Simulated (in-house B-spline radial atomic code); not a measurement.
Orbital energies and mean radii along the 23-electron series, configuration [Ar] 3d5. The effective charge is n√(-2ε), a non-relativistic measure. Computed with an all-electron radial atomic-structure program (B-spline basis): non-relativistic Hartree-Fock, average of the configuration, point nuclei.

For ions that NIST doesn't list, the configuration is carried over from the isoelectronic series.

This level leaves out relativity, spin-orbit splitting included, which matters for heavy ions.

| ion | Z | energy of 3s (Eh) | mean radius of 3s (bohr) | energy of 3p (Eh) | mean radius of 3p (bohr) | effective charge of 3s |
| --- | --- | --- | --- | --- | --- | --- |
| Hs85+ | 108 | -479.38 | 0.13671 | -468.18 | 0.12872 | 92.892 |
| Mt86+ | 109 | ? | ? | ? | ? | ? |
| Ds87+ | 110 | ? | ? | ? | ? | ? |
| Rg88+ | 111 | -510.91 | 0.13267 | -499.35 | 0.12486 | 95.898 |
| Cn89+ | 112 | -521.64 | 0.13138 | -509.96 | 0.12362 | 96.9 |
| Fl91+ | 114 | -543.44 | 0.12887 | -531.51 | 0.12122 | 98.904 |
| Mc92+ | 115 | -554.5 | 0.12765 | -542.46 | 0.12006 | 99.905 |
| Lv93+ | 116 | -565.68 | 0.12646 | -553.52 | 0.11891 | 100.91 |
| Ts94+ | 117 | ? | ? | ? | ? | ? |
| Og95+ | 118 | -588.37 | 0.12413 | -575.96 | 0.11669 | 102.91 |

(1) Fill in the row of Mt86+.

(2) Fill in the row of Ds87+.

(3) Fill in the row of Ts94+.

(4) How does the screening of 3s change?

Results:

(1) energy of 3s (Eh): -489.78; mean radius of 3s (bohr): 0.13534; energy of 3p (Eh): -478.46; mean radius of 3p (bohr): 0.12741; effective charge of 3s: 93.894.

(2) energy of 3s (Eh): -500.29; mean radius of 3s (bohr): 0.13399; energy of 3p (Eh): -488.84; mean radius of 3p (bohr): 0.12612; effective charge of 3s: 94.896.

(3) energy of 3s (Eh): -576.97; mean radius of 3s (bohr): 0.12528; energy of 3p (Eh): -564.68; mean radius of 3p (bohr): 0.11779; effective charge of 3s: 101.91.

(4) Z less the effective charge goes from 15.11 at Z = 108 to 15.09 at Z = 118.

Time and hardware: 10 timed runs behind this took 0.03 to 0.07 s of wall time each (median 0.05 s), on one thread (processor not recorded).
